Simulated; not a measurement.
Cost and error against full CI for [AlH2]+ (multiplicity 1, 62 basis functions): one start relaxed (with any descent from a saddle) and its vibrations computed at each level with the program in cc-pVTZ; correlated levels with the program's default frozen cores. Costs are ratios of processor time on one shared machine, given to one figure, and levels within a factor of 2 count as equal; they include the program's searches for a lower electronic state, finite-difference vibrations and, for the cheapest levels, a share of start-up time; FCI started from a pre-relaxed geometry, so its cost is a lower bound. The cheapest run took about 5 core-seconds; the ratios of the correlated levels grow steeply with the size of the molecule.

End geometry at FCI (restricted):

```xyz
3

Al     0.0000     0.0000     0.0000
H      0.0000     0.0000     1.5521
H      0.0000     0.0000    -1.5521
```
Charge +1, spin multiplicity 1.

```json
[
 {"level": "HF", "relative cost": "1", "geometry steps": "3"},
 {"level": "r2SCAN", "relative cost": "2", "geometry steps": "3"},
 {"level": "MP2", "relative cost": "2", "geometry steps": "3"},
 {"level": "CCSD(T)", "relative cost": "7", "geometry steps": "3"},
 {"level": "FCI", "relative cost": "50", "geometry steps": "2"}
]
```

### Question
With a budget of 3 times the cheapest level, which comes closest to FCI in the wavenumbers?

### Answer
r2SCAN, 5 cm⁻¹ away on average. r2SCAN, MP2, HF fit the budget; CCSD(T), FCI does not.

```csv
level,relative cost,geometry steps,largest bond-length error (Å),"mean absolute wavenumber error, modes matched by rank (cm⁻¹)"
HF,1,3,0.011,66
r2SCAN,2,3,0.001,5
MP2,2,3,0.009,37
CCSD(T),7,3,0.000,2
FCI,50,2,zero by definition,zero by definition
```

Full CI is exact within this basis and frozen core, and small bases are far from the limit.

FCI: Full CI is exact only within this basis and frozen core, and gives the lowest state of the symmetry of its starting determinant.
